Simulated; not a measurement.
Reactions of C$_{3}$H$_{10}$Si (`CCC[SiH3]`).

Program: an electronic-structure code. Geometries: PBE0-D4/def2-TZVP. ΔE: electronic, gas phase. CCSD(T)/CBS adds triple-zeta CCSD(T) − MP2 to the extrapolated MP2 energy (def2 sets, frozen cores). This one scheme is used for every species. Triplets are unrestricted, without spin–orbit coupling. For Br outer-core shells are correlated without core-valence functions, which leaves a few kJ/mol of doubt a bond. Scalar relativity is left out up to krypton. Each species was taken in one conformer, which may not be the lowest.

Task: Order these by ΔE at CCSD(T)/CBS, lowest first. (Best estimate.)
A. `CCC[SiH3]` + `OB(Cl)CF` → `FCB(Cl)O[SiH3]` + `CCC`
B. `CCC[SiH3]` + `OBN[SiH3]` → `OBN([SiH3])[SiH3]` + `CCC`
C. `CCC[SiH3]` → `CC[SiH3]` + `[CH2]` (triplet)
D. `CCC[SiH3]` + `CBN` → `CBNC[SiH3]` + `CC`
E. `CCC[SiH3]` + `OCC[SiH2]O` → `O[SiH2]CC[SiH3]` + `CCCO`
F. `CCC[SiH3]` → `CCC` + `[SiH2]`
G. `CCC[SiH3]` + `Br[SiH]1BC1` → `[SiH3][C@H]1B[Si@@H]1Br` + `CCC`
H. `CCC[SiH3]` + `CCSC` → `CCCSCC` + `C[SiH3]`

Result: A (-108.4 kJ/mol), B (-57.4 kJ/mol), G (-33.3 kJ/mol), H (-13.9 kJ/mol), E (+15.4 kJ/mol), D (+38.9 kJ/mol), F (+227.4 kJ/mol), C (+437.3 kJ/mol).

Largest T1 diagnostic: 0.014, for `[SiH2]`.

Wall times of runs on species here: PBE0-D4/def2-TZVP vibrational analysis (15 runs), 0.9 s to 4.9 min each. They ran on 2 to 4 threads of various AMD EPYC, Arm Neoverse and Intel Xeon processors (where recorded), plus one NVIDIA H100 GPU for one of the runs. Some shared hosts and GPUs; development build.
